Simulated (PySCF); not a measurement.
**Property card for `C[SiH2]O[Si@@H](C)CCl`**

Species: C3H11ClOSi2.
Numbering: `[CH3:1][SiH2:2][O:3][Si@@H:4]([CH3:5])[CH2:6][Cl:7]` (hydrogens: H8, H9, H10 on C1; H11, H12 on Si2; H13 on Si4; H14, H15, H16 on C5; H17, H18 on C6)

Geometry (GFN2-xTB, Å), atoms numbered from 1 in this order:
```xyz
18
C3H11ClOSi2 angstrom
C      2.6116    0.3091    0.1726
Si     1.6389   -0.2039   -1.3718
O      0.0750   -0.4648   -0.9641
Si    -1.3727   -0.0886   -0.3591
C     -2.0576   -1.6043    0.5478
C     -1.1727    1.3427    0.9005
Cl    -0.4357    2.7538    0.0985
H      3.6730    0.3952   -0.0403
H      2.4948   -0.4143    0.9761
H      2.2742    1.2729    0.5455
H      2.0496   -1.5127   -1.8818
H      1.6529    0.8433   -2.3924
H     -2.2026    0.3723   -1.4719
H     -2.1461   -2.4446   -0.1325
H     -1.4120   -1.9124    1.3656
H     -3.0426   -1.4075    0.9581
H     -2.1210    1.6838    1.3081
H     -0.5158    1.0865    1.7295
```

Structural features include: C–Cl bond, Si–H bond, siloxane link and C–Si bond.

From GFN2-xTB geometry:

```yaml
Point_group_of_the_GFN2-xTB_geometry: C1
Rotational_constants_A_B_C_of_the_GFN2-xTB_geometry: 1.377, 1.173, 0.743 GHz
```

CAM-B3LYP/def2-SVPD ground state and vertical TDDFT (core frozen in the response) (PySCF):

```yaml
Dipole_moment: 2.08 D
HOMO_energy: -9.19 eV
LUMO_energy: 0.98 eV
HOMO–LUMO_gap: 10.17 eV
Lowest_singlet_excitation: 6.76 eV (183 nm, f = 0.027)
Strongest_line_among_the_8_lowest_singlet_transitions: S6 at 8.05 eV (154 nm, f = 0.083)
Lowest_triplet_excitation_Tamm–Dancoff: 6.12 eV
Static_isotropic_polarisability: 102.2 au
Electronic_spatial_extent_⟨r²⟩_about_the_centre_of_nuclear_charge: 1645 bohr²
```

Monoisotopic mass (most abundant isotopes): 154.0037 u.

The vertical singlet–triplet gap S1 − T1 is 0.64 eV (TDDFT singlet less Tamm–Dancoff triplet; S1: HOMO→LUMO, weight 0.53; T1: HOMO→LUMO, weight 0.43). With B = h/(8π²I), that is 505.379 GHz u Å² over I, the principal moments of inertia are 367.1, 430.9 and 680.6 u Å² (most abundant isotopes); the inertial defect Ic − Ia − Ib is -117.4 u Å² (zero for a rigid planar frame, negative otherwise). A dipole of 2.08 D is allowed in C1, and pure rotational transitions are dipole-allowed. The largest Löwdin shares of the HOMO are 0.41 on Cl7, 0.21 on C6, 0.11 on Si4 and 0.07 on O3.

The structure is a single GFN2-xTB conformer in the gas phase; no vibrational or solvent corrections.

Time and hardware: the TDDFT CAM-B3LYP/def2-SVPD run behind this (18 atoms in its input) took 2.4 min (wall time) on one thread of Intel Xeon at 2.5 GHz, with a peak memory of 1.1 GiB. The host was shared, so the time is rough.
